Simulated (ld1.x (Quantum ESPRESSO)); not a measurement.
## Cutoff test, Li (Z = 3), PAW

| Property | Result |
| --- | --- |
| Element | lithium (Li) |
| Generator | ld1.x (Quantum ESPRESSO) 7.5 |
| Type | PAW |
| Functional | PBEsol |
| Relativity | scalar-relativistic |
| Frozen core | none |
| Valence charge | 3 |
| Reference configuration | 1s2 2s0 2p0 (charge +1) |
| Partial waves | 1s (bound): rcut 1.00, rcutus 1.15 bohr; 2s (bound, empty): rcut 1.00, rcutus 1.15 bohr; 2p (bound, empty): rcut 3.65, rcutus 4.54 bohr; 2p channel at 2.2 Ry: rcut 3.65, rcutus 4.54 bohr; 3d channel at -0.1 Ry: rcut 3.05, rcutus 4.00 bohr; 3d channel at 2.1 Ry: rcut 3.05, rcutus 4.00 bohr |
| Local potential | all-electron potential smoothed inside 2.25 bohr (lloc = -2) |
| Core correction | none |
| Augmentation charge | PSQ, inside the norm-conserving radii |

The pseudo-atom Hamiltonian at the reference potential is diagonalised in spherical Bessel functions j_l(qr) that vanish at 20 bohr, with q² up to the cutoff. All-electron valence levels (Ry): 1s -4.3985, 2s -0.4915, 2p -0.3423.

Question: How do the lowest levels (Ry) of each channel move with the cutoff, and are there ghosts?

Answer:

```
cutoff (Ry)     s #1     s #2     p #1     p #2     d #1     f #1    f #2  Σ f·Δε (mRy)
          8  -3.9724  -0.3992  -0.3423  -0.1267  -0.1099  -0.0401  0.0764         852.2
         12  -4.2198  -0.4181  -0.3423  -0.1267  -0.1099  -0.0401  0.0764         357.4
         21  -4.3667  -0.4367  -0.3423  -0.1267  -0.1099  -0.0401  0.0764          63.7
         30  -4.3917  -0.4491  -0.3423  -0.1267  -0.1099  -0.0401  0.0764          13.7
         45  -4.3982  -0.4743  -0.3423  -0.1267  -0.1099  -0.0401  0.0764           0.7
         55  -4.3982  -0.4866  -0.3423  -0.1267  -0.1099  -0.0401  0.0764           0.6
        400  -4.3985  -0.4915  -0.3423  -0.1267  -0.1099  -0.0401  0.0764           0.0
```

Result: no extra level below or beside the all-electron valence levels (s, p, d, f tested); 10 mRy is reached at 35 Ry and 1 mRy at 45 Ry.

The cutoffs count occupied waves only; the empty 2s level needs 50 Ry at the loose tolerance. 1 of 4 tests not solved or not reliable.

Time and hardware: the run behind this needed 3.1 s of wall time on one thread (processor not recorded).
